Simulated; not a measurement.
Telling isomers of CHClFTe+ apart by their spectra

These gas-phase data were calculated for one isomer of CHClFTe+ at r2SCAN-D4/def2-SVP (harmonic, unscaled wavenumbers; equilibrium rotational constants with average atomic masses):

* rotational constants: 5.631, 1.866, 1.401 GHz
* all wavenumbers above 1500 cm⁻¹: 3122

Candidates:

(1) `F/C=[Te+]/Cl`, a singlet
(2) `F/C=[Te+]\Cl`, a singlet

Task: Which structure fits? Where the bands don't settle it, estimate the moments of inertia from typical bond lengths.

Result: Candidate (1). The rotational constants decide: (2) would give 3.205, 2.937, 1.532 GHz.

The same quantities for all candidates:

```
     rotational constants (GHz)  wavenumbers above 1500 cm⁻¹  E above the lowest, r2SCAN-D4/def2-SVP (kcal/mol)
(1)         5.631, 1.866, 1.401                         3122                                                0.5
(2)         3.205, 2.937, 1.532                         3124                                                0.0
```

Atoms past krypton carry core potentials. Programs: an electronic-structure code.

Timing: 4 timed runs behind this (inputs of 5 atoms) needed 18 to 73 s of wall time each, on one thread of Arm Neoverse V2. Launch command: `dft run input.yaml --threads 1 --pin off --max-ram 2610MiB --events-out events.jsonl --progress --plain --runs-dir runs`. The hosts were shared, so the times are rough. The program was a development build.
